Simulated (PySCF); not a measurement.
A PySCF script (with the pyscf-properties extension) for the NMR shieldings of `O=COC[C@H]1[CH2][GeH2][SiH2]1`, C4H10GeO2Si, on a GFN2-xTB geometry:

```python
import basis_set_exchange as bse
import numpy as np
from pyscf import gto, dft
from pyscf.prop import nmr

atoms = """
O    -3.237997    1.091548    0.117449
C    -2.116607    1.503147    0.097557
O    -1.018607    0.779365    0.011279
C    -1.176784   -0.641509   -0.086319
C     0.192055   -1.214392   -0.381737
C     0.716234   -0.626746   -1.710049
Ge    1.691146    0.962024   -0.978745
Si    1.441565   -0.457890    0.878331
H    -1.839224    2.570299    0.149520
H    -1.582148   -1.017959    0.859719
H    -1.901904   -0.859199   -0.879995
H     0.099508   -2.302165   -0.414047
H     1.426325   -1.321103   -2.163806
H    -0.082976   -0.476727   -2.435938
H     0.976704    2.279148   -1.176433
H     3.016017    1.187229   -1.701801
H     0.839445   -0.060115    2.151121
H     2.548489   -1.388640    1.122719
"""
names = dict.fromkeys(["O", "C", "Ge", "Si", "H"], "pcSseg-1")
basis = {el: gto.basis.parse(bse.get_basis(n, elements=[el], fmt="nwchem")) for el, n in names.items()}
mol = gto.M(atom=atoms, basis=basis, charge=0, verbose=0)
mf = dft.RKS(mol, xc="PBE0")
mf.grids.level = 2
mf.grids.alignment = dft.numint.BLKSIZE   # the property module wants whole blocks of grid points
mf.conv_tol = 1e-9
mf.kernel()

calc = nmr.RKS(mf)   # GIAO
C = mf.mo_coeff
Co = C[:, mf.mo_occ > 0]
resp = mf.gen_response(singlet=True, hermi=2)
def vind(x):   # induced exchange potential for any number of trial vectors
    d = np.einsum("pi,xij,qj->xpq", C, 2 * x.reshape(-1, C.shape[1], Co.shape[1]), Co, optimize=True)
    return np.einsum("xpq,pi,qj->xij", resp(d - d.transpose(0, 2, 1)), C, Co, optimize=True).ravel()
mo1, _ = nmr.rhf.solve_mo1(calc, with_cphf=vind)
sigma = calc.kernel(mo1)
for i, s in enumerate(sigma):   # ppm
    w = np.linalg.eigvalsh((s + s.T) / 2)
    print("%2d %-2s iso %8.1f  s11 %8.1f  s22 %8.1f  s33 %8.1f" % (i, mol.atom_pure_symbol(i), w.mean(), *w))
```

Problem. What does it print?

Solution. 
```
 0 O  iso   -114.5  s11   -403.0  s22   -246.1  s33    305.6
 1 C  iso     22.5  s11    -80.8  s22     70.7  s33     77.5
 2 O  iso    120.6  s11    -57.3  s22    205.9  s33    213.2
 3 C  iso    111.8  s11     97.3  s22    110.0  s33    128.2
 4 C  iso    156.3  s11    141.2  s22    159.2  s33    168.6
 5 C  iso    163.7  s11    137.5  s22    165.2  s33    188.4
 6 Ge iso   1514.8  s11   1423.7  s22   1469.1  s33   1651.6
 7 Si iso    384.9  s11    331.0  s22    380.9  s33    442.7
 8 H  iso     23.4  s11     18.4  s22     24.8  s33     27.1
 9 H  iso     27.4  s11     23.2  s22     26.6  s33     32.3
10 H  iso     27.0  s11     22.1  s22     27.2  s33     31.8
11 H  iso     29.6  s11     25.1  s22     26.9  s33     36.7
12 H  iso     29.4  s11     25.5  s22     27.3  s33     35.5
13 H  iso     30.3  s11     26.1  s22     27.2  s33     37.7
14 H  iso     27.0  s11     20.2  s22     23.8  s33     36.9
15 H  iso     27.1  s11     20.5  s22     21.6  s33     39.1
16 H  iso     27.1  s11     23.6  s22     24.7  s33     32.9
17 H  iso     26.9  s11     24.2  s22     24.4  s33     32.1
```

These numbers come from an equivalent density-fitted implementation of the same equations, which agrees with the script to about 0.01 ppm for H and up to a few tenths of a ppm for heavy atoms, so last digits may differ.

Relativistic effects, spin–orbit coupling among them, are left out; they matter for Ge and for the light atoms bonded to it.

Size and cost of the density-fitted run: 217 basis functions, 100 s wall time on 1 thread of an Arm Neoverse N1, shared host; peak memory 0.95 GiB.
